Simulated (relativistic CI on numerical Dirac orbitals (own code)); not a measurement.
## Bh⁴⁴⁺: what numerical and physical settings do to a radial Dirac CI calculation

Reference input:

```
atom Bh  Z=107  charge=44  electrons=63
nucleus A=270  rms_radius_fm=5.9733
hamiltonian dirac-coulomb  breit=on  qed=on  c_scale=1
orbitals kli  potential=per-configuration
slater_scale 1
correlation none
mixing on
grid step=0.0125 r_max=4.5
scf mixing=0.4 start=green max_iterations=150 tolerance=2e-08 node_fill=0.05
configurations
  [Kr] 4d10 4f14 5s2 5p
  [Kr] 4d10 4f14 5s 5p2
end
```

Computed lowest total energy -40611.91184 Ha, first excitation 814423.2 cm⁻¹, 21 SCF steps. Runs with settings changed; * marks those that are bad on purpose (the QED terms keep the true α when c is scaled):

```csv
Changed,Outcome,Lowest level,ΔE (Ha),First excitation (cm⁻¹),SCF steps,Message
"end of the grid at 13.5 bohr, SCF mixing 0.2, start potential bare",converged,5s2.5p 2P°_1/2,-1.15e-08,814423.2,28,
"speed of light × 0.8, node fill of the KLI weights 0.2",converged,5s2.5p 2P°_1/2,-6190,785418.7,22,
grid step 0.006,converged,5s2.5p 2P°_1/2,-0.00031,814423.2,21,
"SCF mixing 0.9, SCF tolerance 1e-10, Slater scale 0.6",converged,5s2.5p 2P°_1/2,-6.63e-09,817120.3,20,
end of the grid at 1.12 bohr *,not converged,,,,10,orbital 4s not found
SCF mixing 2.5 *,converged,5s2.5p 2P°_1/2,-8.31e-09,814423.2,26,
```
